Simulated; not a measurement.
An input meant for B10P10 (charge 0, singlet).

```yaml
crystal:
  periodic: [true, true, true]
  atoms:
    - {symbol: B, position_ang: [-1.992622, -1.665242, 0.124121]}
    - {symbol: B, position_ang: [-1.669326, 0.321277, -0.014412]}
    - {symbol: B, position_ang: [-1.479138, 0.896757, 1.740573]}
    - {symbol: B, position_ang: [-0.656112, 1.523100, -0.762711]}
    - {symbol: B, position_ang: [0.461861, -2.040648, -0.604947]}
    - {symbol: B, position_ang: [0.694658, -1.230159, 1.035860]}
    - {symbol: B, position_ang: [1.672127, -0.856450, -0.494540]}
    - {symbol: B, position_ang: [1.524019, 1.542536, -0.891164]}
    - {symbol: B, position_ang: [-0.261821, 1.920124, 1.157397]}
    - {symbol: B, position_ang: [1.952062, -0.167047, 1.201746]}
    - {symbol: P, position_ang: [-2.699080, -0.741936, -1.300437]}
    - {symbol: P, position_ang: [-1.168702, -2.641697, -1.329443]}
    - {symbol: P, position_ang: [-1.110637, -0.991698, 1.651025]}
    - {symbol: P, position_ang: [0.334565, 1.647574, -2.376221]}
    - {symbol: P, position_ang: [-3.044481, 1.559614, 0.909334]}
    - {symbol: P, position_ang: [-1.454354, 3.097660, 0.110199]}
    - {symbol: P, position_ang: [2.083635, 0.180048, -2.104444]}
    - {symbol: P, position_ang: [1.800740, -2.914950, 0.466248]}
    - {symbol: P, position_ang: [3.375433, -1.198052, 0.494281]}
    - {symbol: P, position_ang: [1.637164, 1.759199, 0.987557]}
basis:
  gaussian: {orbitals: def2-TZVPP, fitting: {mean_field: def2-universal-jkfit}}
hamiltonian: {xc: {name: wPBEh}}
scf: {omitted_lower_state_checks: [starts]}
```

```sh
$ dft run in.yaml --threads 2 --pin off --events-out ev --progress --plain --max-ram 22528MiB --backend cuda --devices 0, --max-vram 18GiB
```

It prints (some lines left out):

```
Error: YAML parse error: error: line 2 column 3: crystal: missing field `lattice` (a structure is typed as `lattice` and `atoms`, a molecule's as `atoms` in Å alone, or read from a run's directory, `checkpoint`)
 --> <input>:2:3
1 | crystal:
2 |   periodic: [true, true, true]
3 |   atoms:
4 |     - {symbol: B, position_ang: [-1.992622, -1.665242, 0.124121]}
```

In this input the species is marked periodic without a cell. The program refused the input.

The run behind this (20 atoms in its input) lasted 0.05 s of wall time on one NVIDIA H100 GPU, with 2 threads of AMD EPYC 7R13. The host and GPU were shared, and the program was a development build.
